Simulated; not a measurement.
Values are calculated unless marked as measured or tabulated.
Kinetic energies: the exact non-interacting value of the Kohn-Sham orbitals and orbital-free approximations, as 100 (|E| - |E exact|)/|E exact|, negative where the magnitude is too small. Species: Re22+ [Kr] 4d10 4f7; Ra2+ [Rn]; K4+ [Ne] 3s2 3p3; F8+ 1s1; Yb17+ [Kr] 4d10 4f7. Level of theory: non-relativistic Kohn-Sham, exchange-only LDA, spin-polarised, spherical densities, point nucleus (a radial shooting solver on a logarithmic mesh with Libxc functionals). Every spin shell is full or empty, so the densities are truly spherical. Functionals are evaluated on that one density, not self-consistently.

| functional | Re22+ | Ra2+ | K4+ | F8+ | Yb17+ |
|---|---|---|---|---|---|
| exact (hartree) | 15575.9 | 23079.0 | 591.673 | 40.1013 | 13280.1 |
| Thomas-Fermi | -4.79 | -4.46 | -7.05 | -8.30 | -4.88 |
| von Weizsacker | -63.17 | -65.74 | -41.79 | 0.00 | -62.51 |
| TF + vW | +32.04 | +29.80 | +51.16 | +91.70 | +32.61 |
| TF + vW/9 | -0.70 | -0.66 | -0.59 | +2.81 | -0.71 |
| TF + vW/5 | +2.57 | +2.39 | +4.59 | +11.70 | +2.62 |
| LC94 | +0.01 | +0.04 | +0.12 | +2.30 | 0.00 |
| APBEK | +0.03 | +0.06 | +0.24 | +2.14 | +0.03 |
| revAPBEK | +0.18 | +0.19 | +0.57 | +3.04 | +0.18 |
| Perdew 92 | -0.69 | -0.65 | -0.57 | +2.84 | -0.71 |
| Thakkar | -0.76 | -0.79 | -0.14 | +2.50 | -0.75 |
| Pearson | -0.89 | -0.80 | -1.46 | -2.27 | -0.91 |
| LKT | +16.69 | +15.35 | +29.00 | +62.69 | +17.01 |
| PG1 | +13.06 | +11.95 | +23.39 | +55.37 | +13.31 |
| DePristo-Kress | -0.20 | -0.19 | +0.04 | +3.00 | -0.20 |
| Ernzerhof | -0.46 | -0.46 | 0.00 | +6.76 | -0.47 |

Cost: 5 timed runs behind this needed 0.07 to 0.42 s of wall time each (median 0.28 s), on one thread (processor not recorded).
